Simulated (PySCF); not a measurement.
In(H)2(Cl)(SH2) (ClH4InS), SMILES S.[Cl][InH2] (of its parts, which are bonded in the computed structure), neutral, multiplicity 1.

Geometry: B3LYP-D3(BJ)/def2-SVP. The def2 effective core potentials stand for the cores of In; spin–orbit coupling is left out.

Calculation: PySCF with C-PCM-M06-2X/def2-SVP.

The values are the electrostatic part of the solvation free energy, E(continuum) − E(gas) at the gas-phase geometry, in a cavity of scaled van der Waals radii (PySCF's table); cavitation and dispersion terms are not included. A continuum can't describe solvent molecules that bind to the metal. In vacuum the orbital gap is 8.80 eV. The dipole moment in vacuum is 3.28 D.

```csv
solvent,ε,ΔG(elec) (kcal/mol),dipole (D),gap (eV)
water,78.36,-8.3,4.06,9.29
acetonitrile,35.69,-8.2,4.04,9.28
chloroform,4.71,-6.5,3.87,9.19
```
